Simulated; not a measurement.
PBE against CCSD(T) for InHF, multiplicity 2. Each level is taken at its own relaxed geometries (where no basis is named, def2-TZVP with def2 ECPs; correlated levels with the program's default frozen cores; DFT functionals carry a dispersion term only where D3 is named).

The structure compared is the lowest at CCSD(T) among those that both levels reach and that pass the checks made (modes over 15 cm⁻¹, clear bonding, no singlet with degenerate open orbitals and, where defined, T1 under 0.022 for singlets or 0.03 for open shells and <S²> within 0.1 of the pure value). Its geometry at CCSD(T):

```xyz
3

In     0.0337     0.0000    -0.6869
H      1.5402     0.0000     0.2433
F     -1.5739     0.0000     0.4437
```
Charge 0, spin multiplicity 2.

```
quantity                                  HF    PBE  r2SCAN0    MP2  CCSD(T)  PBE − CCSD(T)
-------------------------------------  -----  -----  -------  -----  -------  -------------
mean F–In bond (Å)                     1.951  1.999    1.957  1.964    1.965         +0.033
mean In–H bond (Å)                     1.765  1.807    1.769  1.750    1.771         +0.036
highest mode (cm⁻¹)                     1650   1397     1536   1646     1565           -168
harmonic zero-point energy (kcal/mol)   3.87   3.27     3.61   3.79     3.65          -0.38
```

The ab initio and DFT runs are unrestricted. Only some starts were tried; other isomers or loose complexes may lie lower. Modes are matched by rank, not by symmetry. 

CCSD(T) is a level with limits of its own, so these are differences from it and not errors. Differences are taken before rounding.
Like structures have the same bonds, angles within 12° and torsions within 30°; open shells and d-metal species must also agree within 0.045 Å and 12 % in the top mode, and such a diatomic may not be both longer by over 0.015 Å and stiffer by over 3 % at one level, to screen out the grossest mismatches of electronic state.
Spin–orbit coupling is left out, which matters for heavy atoms.
CCSD(T): Frozen orbitals beyond the core potentials: 5.
Bonds are judged by distance (1.2 times the sum of covalent radii, 1.32 for bridging hydrogen, 1.5 where pieces are held stiffly; atoms across a flat four-ring of two O, N, S or halogen bridges, and doubly bridged s-block atoms, are not joined).
